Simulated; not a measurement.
# Nudged elastic band run: C3H10BNO

input.yaml

```yaml
crystal:
  periodic: [false, false, false]
  atoms:
    - { symbol: C, position_ang: [-1.3493, 1.285092, 0.390203] }
    - { symbol: B, position_ang: [-0.137734, 0.303069, 0.628239] }
    - { symbol: "N", position_ang: [0.775977, 0.527577, 1.670841] }
    - { symbol: C, position_ang: [0.092926, -0.954363, -0.325617] }
    - { symbol: C, position_ang: [1.2746, -0.727964, -1.269119] }
    - { symbol: O, position_ang: [-1.044357, -1.2301, -1.206488] }
    - { symbol: H, position_ang: [-1.249384, 2.236384, 0.9251] }
    - { symbol: H, position_ang: [-1.47339, 1.494083, -0.679147] }
    - { symbol: H, position_ang: [-2.293487, 0.828618, 0.725691] }
    - { symbol: H, position_ang: [1.551958, -0.087009, 1.869541] }
    - { symbol: H, position_ang: [0.707532, 1.320705, 2.290672] }
    - { symbol: H, position_ang: [0.301071, -1.861195, 0.272558] }
    - { symbol: H, position_ang: [1.119874, 0.176282, -1.867236] }
    - { symbol: H, position_ang: [1.368132, -1.574147, -1.957653] }
    - { symbol: H, position_ang: [2.211001, -0.621163, -0.710762] }
    - { symbol: H, position_ang: [-1.878319, -1.138572, -0.712425] }
basis:
  gaussian: { orbitals: "6-31G" }
hamiltonian:
  xc: pbe0
neb:
  order_check: false
  images: 5
  f_tol: 0.05
  max_iterations: 23
  final_atoms:
    - { symbol: C, position_ang: [-1.50890932, 1.02375397, 0.79978242] }
    - { symbol: B, position_ang: [-0.01375822, 0.48037063, 0.55995043] }
    - { symbol: "N", position_ang: [0.98297867, 1.04394367, 1.44352162] }
    - { symbol: C, position_ang: [0.33787954, -0.51088018, -0.46742753] }
    - { symbol: C, position_ang: [1.4945022, -1.24236763, -1.02817951] }
    - { symbol: O, position_ang: [-0.95679488, -0.97544601, -1.34661332] }
    - { symbol: H, position_ang: [-1.78847611, 0.90044063, 1.85615288] }
    - { symbol: H, position_ang: [-1.56333773, 2.10080201, 0.58213807] }
    - { symbol: H, position_ang: [-2.30653338, 0.54521292, 0.21063211] }
    - { symbol: H, position_ang: [1.96203654, 0.81635169, 1.39785313] }
    - { symbol: H, position_ang: [0.74053039, 1.6950674, 2.17101503] }
    - { symbol: H, position_ang: [-1.30061565, -0.25665035, -1.9031609] }
    - { symbol: H, position_ang: [1.75188467, -0.99300347, -2.0734168] }
    - { symbol: H, position_ang: [1.42467375, -2.34220768, -0.96668459] }
    - { symbol: H, position_ang: [2.36235563, -0.95288712, -0.41957973] }
    - { symbol: H, position_ang: [-1.6413161, -1.35520349, -0.77158532] }
  initial_path:
    images:
      - { positions_ang: [[-1.3493, 1.285092, 0.390203], [-0.137734, 0.303069, 0.628239], [0.775977, 0.527577, 1.670841], [0.092926, -0.954363, -0.325617], [1.2746, -0.727964, -1.269119], [-1.044357, -1.2301, -1.206488], [-1.249384, 2.236384, 0.9251], [-1.47339, 1.494083, -0.679147], [-2.293487, 0.828618, 0.725691], [1.551958, -0.087009, 1.869541], [0.707532, 1.320705, 2.290672], [0.301071, -1.861195, 0.272558], [1.119874, 0.176282, -1.867236], [1.368132, -1.574147, -1.957653], [2.211001, -0.621163, -0.710762], [-1.878319, -1.138572, -0.712425]] }
      - { positions_ang: [[-1.22743237, 1.36957333, 0.2810859], [-0.12354621, 0.35653, 0.64688278], [0.6797226, 0.58795999, 1.79506398], [0.15267633, -0.93449394, -0.24825429], [1.17723691, -0.70638857, -1.31107506], [-1.03356585, -1.33168922, -0.93773284], [-1.4529121, 2.08342392, 0.86250509], [-1.12197054, 1.84110566, -0.48542027], [-2.00452957, 0.97313326, 0.18702823], [1.55409473, 0.15323767, 1.90506578], [0.53844928, 0.8567259, 2.42674903], [0.24456514, -1.92025559, -0.02750225], [0.86051649, 0.11582505, -1.94423408], [1.30429455, -1.58706037, -1.92437519], [2.12181316, -0.46885236, -0.85689712], [-1.69231256, -1.41147773, -0.32449169]] }
      - { positions_ang: [[-1.10556475, 1.45405465, 0.1719688], [-0.10935843, 0.40999101, 0.66552656], [0.58346821, 0.64834299, 1.91928696], [0.21242667, -0.91462488, -0.17089157], [1.07987382, -0.68481315, -1.35303113], [-1.02277471, -1.43327845, -0.66897768], [-1.65644021, 1.93046385, 0.79991017], [-0.77055108, 2.18812832, -0.29169354], [-1.71557213, 1.11764852, -0.35163454], [1.55623147, 0.39348434, 1.94059055], [0.36936656, 0.39274681, 2.56282607], [0.18805928, -1.97931619, -0.32756251], [0.60115898, 0.0553681, -2.02123216], [1.2404571, -1.59997374, -1.89109738], [2.03262532, -0.31654173, -1.00303225], [-1.50630611, -1.68438346, 0.06344162]] }
      - { positions_ang: [[-0.98369712, 1.53853598, 0.06285171], [-0.09517064, 0.46345201, 0.68417034], [0.48721381, 0.70872598, 2.04350995], [0.272177, -0.89475581, -0.09352886], [0.98251073, -0.66323772, -1.39498719], [-1.01198356, -1.53486767, -0.40022252], [-1.85996831, 1.77750377, 0.73731526], [-0.41913162, 2.53515098, -0.0979668], [-1.4266147, 1.26216378, -0.89029731], [1.5583682, 0.633731, 1.97611533], [0.20028384, -0.07123229, 2.6989031], [0.13155342, -2.03837678, -0.62762276], [0.34180147, -0.00508885, -2.09823024], [1.17661966, -1.61288711, -1.85781957], [1.94343748, -0.16423109, -1.14916737], [-1.32029967, -1.95728918, 0.45137493]] }
      - { positions_ang: [[-1.15876785, 1.36694198, 0.30849528], [-0.06803317, 0.46909155, 0.6427637], [0.65246876, 0.82046521, 1.84351384], [0.29407785, -0.76679727, -0.21816175], [1.15317456, -0.85628102, -1.27271796], [-0.99358733, -1.34839378, -0.71568612], [-1.83613758, 1.48514939, 1.11026113], [-0.80053366, 2.39036799, 0.12873482], [-1.71992092, 1.02318016, -0.52332083], [1.69292432, 0.69460457, 1.78336126], [0.38036603, 0.51753427, 2.52294041], [-0.34583627, -1.44446797, -1.05280214], [0.8118292, -0.33439372, -2.08995909], [1.25930435, -1.85599397, -1.56077458], [2.08307686, -0.42711643, -0.90597149], [-1.42730515, -1.75659395, 0.04372151]] }
      - { positions_ang: [[-1.33383858, 1.19534797, 0.55413885], [-0.04089569, 0.47473109, 0.60135707], [0.81772372, 0.93220444, 1.64351773], [0.3159787, -0.63883872, -0.34279464], [1.32383838, -1.04932433, -1.15044873], [-0.97519111, -1.1619199, -1.03114972], [-1.81230685, 1.19279501, 1.48320701], [-1.18193569, 2.245585, 0.35543645], [-2.01322715, 0.78419654, -0.15634436], [1.82748043, 0.75547813, 1.5906072], [0.56044821, 1.10630084, 2.34697772], [-0.82322596, -0.85055916, -1.47798152], [1.28185694, -0.66369859, -2.08168795], [1.34198905, -2.09910083, -1.26372959], [2.22271625, -0.69000178, -0.66277561], [-1.53431063, -1.55589872, -0.36393191]] }
      - { positions_ang: [[-1.50890932, 1.02375397, 0.79978242], [-0.01375822, 0.48037063, 0.55995043], [0.98297867, 1.04394367, 1.44352162], [0.33787954, -0.51088018, -0.46742753], [1.4945022, -1.24236763, -1.02817951], [-0.95679488, -0.97544601, -1.34661332], [-1.78847611, 0.90044063, 1.85615288], [-1.56333773, 2.10080201, 0.58213807], [-2.30653338, 0.54521292, 0.21063211], [1.96203654, 0.81635169, 1.39785313], [0.74053039, 1.6950674, 2.17101503], [-1.30061565, -0.25665035, -1.9031609], [1.75188467, -0.99300347, -2.0734168], [1.42467375, -2.34220768, -0.96668459], [2.36235563, -0.95288712, -0.41957973], [-1.6413161, -1.35520349, -0.77158532]] }
```

Run as:

```bash
$ dft run input.yaml --threads 1 --pin off --max-ram 2048MiB --backend cpu --events-out ev --progress --plain --runs-dir out
```

Output, in part (warnings, iteration lines):

```
NEB end point (image 0): max|allowed force component| = 3.021e-2 eV/Å (the criterion of neb.relax_end_points is 1.000e-2)
NEB end point (image 6): max|allowed force component| = 1.538e-2 eV/Å (the criterion of neb.relax_end_points is 1.000e-2)
NEB iter   1: max|band force component| = 8.741e1 eV/Å  barrier→ = 20.8836 eV  barrier← = 17.6837 eV  Δτ_max = 0.1991 Å  (184 SCF iters)
NEB iter   2: max|band force component| = 1.905e1 eV/Å  barrier→ = 7.0393 eV  barrier← = 3.8394 eV  Δτ_max = 0.2000 Å  (158 SCF iters)
NEB iter   3: max|band force component| = 1.232e1 eV/Å  barrier→ = 5.3278 eV  barrier← = 2.1280 eV  Δτ_max = 0.2000 Å  (146 SCF iters)
NEB iter   4: max|band force component| = 5.515e0 eV/Å  barrier→ = 4.4470 eV  barrier← = 1.2471 eV  Δτ_max = 0.2000 Å  (147 SCF iters)
NEB iter   5: max|band force component| = 2.340e0 eV/Å  barrier→ = 3.9611 eV  barrier← = 0.7612 eV  Δτ_max = 0.2000 Å  (139 SCF iters)
NEB iter   6: max|band force component| = 2.534e0 eV/Å  barrier→ = 3.6753 eV  barrier← = 0.4754 eV  Δτ_max = 0.1988 Å  (143 SCF iters)
NEB iter   7: max|band force component| = 2.093e0 eV/Å  barrier→ = 3.5684 eV  barrier← = 0.3686 eV  Δτ_max = 0.2000 Å  (140 SCF iters)
NEB iter   8: max|band force component| = 1.838e0 eV/Å  barrier→ = 3.4778 eV  barrier← = 0.2779 eV  Δτ_max = 0.1986 Å  (142 SCF iters)
NEB iter   9: max|band force component| = 1.849e0 eV/Å  barrier→ = 3.4053 eV  barrier← = 0.2054 eV  Δτ_max = 0.2000 Å  (140 SCF iters)
NEB iter  10: max|band force component| = 1.523e0 eV/Å  barrier→ = 3.3830 eV  barrier← = 0.1832 eV  Δτ_max = 0.2000 Å  (138 SCF iters)
NEB iter  11: max|band force component| = 9.690e-1 eV/Å  barrier→ = 3.3449 eV  barrier← = 0.1450 eV  Δτ_max = 0.1996 Å  (140 SCF iters)
NEB iter  12: max|band force component| = 6.477e-1 eV/Å  barrier→ = 3.3247 eV  barrier← = 0.1249 eV  Δτ_max = 0.2000 Å  (135 SCF iters)
NEB iter  13: max|band force component| = 8.417e-1 eV/Å  barrier→ = 3.3136 eV  barrier← = 0.1137 eV  Δτ_max = 0.1015 Å  (140 SCF iters)
NEB iter  14: max|band force component| = 4.389e-1 eV/Å  barrier→ = 3.2986 eV  barrier← = 0.0987 eV  CI = image 5  Δτ_max = 0.1012 Å  (138 SCF iters)
NEB iter  15: max|band force component| = 2.156e-1 eV/Å  barrier→ = 3.3137 eV  barrier← = 0.1138 eV  CI = image 5  Δτ_max = 0.1877 Å  (140 SCF iters)
NEB iter  16: max|band force component| = 2.843e-1 eV/Å  barrier→ = 3.2983 eV  barrier← = 0.0985 eV  CI = image 5  Δτ_max = 0.0950 Å  (135 SCF iters)
NEB iter  17: max|band force component| = 4.438e-1 eV/Å  barrier→ = 3.2997 eV  barrier← = 0.0999 eV  CI = image 5  Δτ_max = 0.0472 Å  (140 SCF iters)
NEB iter  18: max|band force component| = 2.805e-1 eV/Å  barrier→ = 3.3050 eV  barrier← = 0.1051 eV  CI = image 5  Δτ_max = 0.0943 Å  (140 SCF iters)
NEB iter  19: max|band force component| = 3.632e-1 eV/Å  barrier→ = 3.3206 eV  barrier← = 0.1208 eV  CI = image 5  Δτ_max = 0.0472 Å  (139 SCF iters)
NEB iter  20: max|band force component| = 2.922e-1 eV/Å  barrier→ = 3.3340 eV  barrier← = 0.1342 eV  CI = image 5  Δτ_max = 0.0941 Å  (140 SCF iters)
NEB iter  21: max|band force component| = 2.679e-1 eV/Å  barrier→ = 3.3523 eV  barrier← = 0.1524 eV  CI = image 5  Δτ_max = 0.0942 Å  (140 SCF iters)
NEB iter  22: max|band force component| = 2.321e-1 eV/Å  barrier→ = 3.3721 eV  barrier← = 0.1723 eV  CI = image 5  Δτ_max = 0.0942 Å  (140 SCF iters)
NEB iter  23: max|band force component| = 1.736e-1 eV/Å  barrier→ = 3.3864 eV  barrier← = 0.1865 eV  CI = image 5  Δτ_max = 0.0943 Å  (140 SCF iters)
Error: NEB band did not converge after 23 iterations: max|band force component| = 1.74e-1 eV/Å (threshold 5.0e-2); raise `neb.max_iterations` in a new run, which can start from the last band evaluated (`neb.initial_path`, with `crystal.atoms` and `neb.final_atoms` set to its first and last images), …
```

It did not converge within its limit. The band didn't meet its force threshold, so its energies are provisional: the largest band force was still 0.17 eV/Å, and over the last iterations the top moved between 3.35 and 3.39 eV. Neighbouring images lie up to 2.3 Å apart, so the band is torn or far too coarse. The orbitals stay closed-shell, which can raise the energy where a bond breaks towards radicals; this wasn't checked here. Limits of this set-up: no polarisation functions.

Final band (atoms are numbered from 1 in the order of the input):

| image | path coordinate (Å) | energy (eV) | C4–H12 (Å) | O6–H12 (Å) |
| --- | --- | --- | --- | --- |
| 0 | 0.00 | 0.00 | 1.11 | 2.10 |
| 1 | 2.27 | 0.02 | 1.11 | 2.10 |
| 2 | 4.53 | 0.00 | 1.11 | 2.10 |
| 3 | 6.80 | 0.01 | 1.11 | 2.09 |
| 4 | 9.06 | 3.24 | 2.09 | 0.97 |
| 5 | 11.31 | 3.39 | 2.28 | 0.97 |
| 6 | 13.60 | 3.20 | 2.19 | 0.97 |

Run time: 26 min on 1 CPU thread of a shared host.
